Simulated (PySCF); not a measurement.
# Nuclear quadrupole coupling in `CCC[C@H](C)C(=O)F`

C6H11FO.
Structure used (GFN2-xTB), in Å, numbered top down from 1:
```xyz
19
C6H11FO angstrom
C      2.6978   -0.2020    0.2824
C      1.3228   -0.6240   -0.2202
C      0.2741    0.4484    0.0692
C     -1.1197    0.0593   -0.4434
C     -2.1327    1.1809   -0.1854
C     -1.5954   -1.1860    0.2381
O     -1.9501   -2.2146   -0.2184
F     -1.6158   -1.0301    1.5967
H      2.6800   -0.0495    1.3591
H      3.0081    0.7273   -0.1904
H      3.4376   -0.9651    0.0557
H      1.0320   -1.5603    0.2620
H      1.3687   -0.8074   -1.2962
H      0.5685    1.3837   -0.4114
H      0.2224    0.6278    1.1451
H     -1.0740   -0.1580   -1.5150
H     -2.1988    1.3947    0.8789
H     -1.8158    2.0832   -0.7018
H     -3.1193    0.9011   -0.5477
```

Field gradients from the PBE0/pcSseg-1 density (PySCF, non-relativistic), principal values in atomic units, ordered |Vxx| ≤ |Vyy| ≤ |Vzz|:

```csv
atom,Vxx,Vyy,Vzz
O7,0.4431,1.1831,-1.6262
```

**Question.** Find the asymmetry η = (Vxx − Vyy)/Vzz and the couplings χ = eQV/h (234.96 MHz × Q in barn × V in au), with Q(17O) = −0.0256 b.

**Answer.** 
```csv
atom,environment,nucleus,η,χzz (MHz),χxx (MHz),χyy (MHz)
O7,carbonyl oxygen,17O,0.46,9.78,-2.67,-7.12
```

**Question.** What is Vzz at O7 in SI units (1 au = 9.71736 × 10²¹ V/m²)?

**Answer.** -1.6262 au = -15.802 × 10²¹ V/m².

**Question.** And the gradient at the other heavy atoms, for which no coupling is worked out here?

**Answer.** 
| atom | environment | Vzz (au) | η |
| --- | --- | --- | --- |
| C1 | methyl carbon | 0.055 | 0.11 |
| C2 | chain CH2 carbon | -0.050 | 0.80 |
| C3 | chain CH2 carbon | 0.095 | 0.62 |
| C4 | sp3 carbon next to a carbonyl | 0.113 | 0.70 |
| C5 | methyl carbon | 0.116 | 0.15 |
| C6 | acyl halide carbon | -0.558 | 0.32 |
| F8 | acyl fluorine | 2.461 | 0.37 |

**Question.** What couplings would deuterons (Q(2H) = 0.00286 b) have in place of the hydrogens, at this geometry?

**Answer.** 
```json
{"atom": "H9", "bonded to": "C1", "bond length (Å)": "1.088", "Vzz (au)": "0.3145", "η": "0.02", "χzz (kHz)": "211"}
{"atom": "H10", "bonded to": "C1", "bond length (Å)": "1.088", "Vzz (au)": "0.3146", "η": "0.02", "χzz (kHz)": "211"}
{"atom": "H11", "bonded to": "C1", "bond length (Å)": "1.087", "Vzz (au)": "0.3170", "η": "0.02", "χzz (kHz)": "213"}
{"atom": "H12", "bonded to": "C2", "bond length (Å)": "1.093", "Vzz (au)": "0.2999", "η": "0.04", "χzz (kHz)": "202"}
{"atom": "H13", "bonded to": "C2", "bond length (Å)": "1.093", "Vzz (au)": "0.3023", "η": "0.03", "χzz (kHz)": "203"}
{"atom": "H14", "bonded to": "C3", "bond length (Å)": "1.092", "Vzz (au)": "0.3032", "η": "0.04", "χzz (kHz)": "204"}
{"atom": "H15", "bonded to": "C3", "bond length (Å)": "1.092", "Vzz (au)": "0.2995", "η": "0.03", "χzz (kHz)": "201"}
{"atom": "H16", "bonded to": "C4", "bond length (Å)": "1.094", "Vzz (au)": "0.2915", "η": "0.02", "χzz (kHz)": "196"}
{"atom": "H17", "bonded to": "C5", "bond length (Å)": "1.088", "Vzz (au)": "0.3103", "η": "0.02", "χzz (kHz)": "209"}
{"atom": "H18", "bonded to": "C5", "bond length (Å)": "1.087", "Vzz (au)": "0.3153", "η": "0.03", "χzz (kHz)": "212"}
{"atom": "H19", "bonded to": "C5", "bond length (Å)": "1.088", "Vzz (au)": "0.3121", "η": "0.03", "χzz (kHz)": "210"}
```

Isolated species at its GFN2-xTB geometry (one conformer only). GFN2-xTB bond lengths can be off by several hundredths of an ångström, more for odd bonds, and the gradients follow them. The small basis limits the accuracy of the gradients.

Timing: the PBE0/pcSseg-1 NMR shielding run behind this (19 atoms in its input) took 38 s on one thread of Arm Neoverse V1, with a peak memory of 0.85 GiB. The host was shared with other jobs.
